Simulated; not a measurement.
`O=C([SiH3])S` + `O[SiH3]` → `O=C(S)O[SiH3]` + SiH₄  (substitution at a C–Si bond)

Gas-phase electronic energies from the program, PBE0-D4/def2-TZVP geometries. CCSD(T)/CBS adds triple-zeta CCSD(T) − MP2 to the extrapolated MP2 energy (def2 sets, frozen cores). This one scheme is used for every species. Functionals use def2-TZVPP. B3LYP here is the variant with VWN-RPA as its local correlation; programs differ in this. Each species was taken in one conformer, which may not be the lowest.

Q: Is it downhill or uphill in electronic energy at CCSD(T)/CBS, and by how much? (Estimate.)

A: The calculation gave: Downhill: ΔE = -3.7 kcal/mol.

Q: What do these levels give: PBE-D4, revPBE-D4, BLYP-D4, B3LYP-D4, r2SCANh-D4, PBE-QIDH, revPBE, r2SCAN0, CAM-B3LYP, MP2/def2-TZVPP, CCSD(T)/def2-TZVPP, MP2/def2-QZVPP? (An estimate is asked.)

A: Computed: PBE-D4 -3.9, revPBE-D4 -4.1, BLYP-D4 -3.5, B3LYP-D4 -4.9, r2SCANh-D4 -5.7, PBE-QIDH -6.0, revPBE -2.6, r2SCAN0 -6.2, CAM-B3LYP -6.4, MP2/def2-TZVPP -4.8, CCSD(T)/def2-TZVPP -5.3, MP2/def2-QZVPP -3.9 kcal/mol.

Largest T1 diagnostic among the species: 0.017.

From PBE to PBE0 (25 % exact exchange), in def2-TZVPP and without D4, ΔE moves by −1.6 kcal/mol. In def2-TZVPP, CCSD(T) changes the Hartree–Fock value by +3.8 kcal/mol (the triples alone add +0.4 kcal/mol) and MP2 changes it by +4.2 kcal/mol. Leaving LDA and LC-ωPBE aside and taking each functional with its dispersion term where it has one, the values, not all of them listed here, spread over 3.5 kcal/mol, from ωB97X-V to BLYP-D4. LDA lies −3.2 kcal/mol from PBE without D4.

Wall times of runs on species here (5 to 9 atoms): revPBE-D4/def2-TZVPP single point (4 runs), 0.8 to 2.5 s each on 2 to 4 threads; B3LYP-D4/def2-TZVPP single point (4 runs), 0.65 to 5.5 s each on 2 to 4 threads; CCSD(T)/def2-QZVPP single point, 12 s on 2 threads; PBE0-D4/def2-TZVP vibrational analysis (4 runs), 9 s to 2 min each on 2 to 4 threads. They ran on Arm Neoverse V1 or Arm Neoverse V2 (where recorded). Some hosts were shared, so the times are rough. The program was a development build.
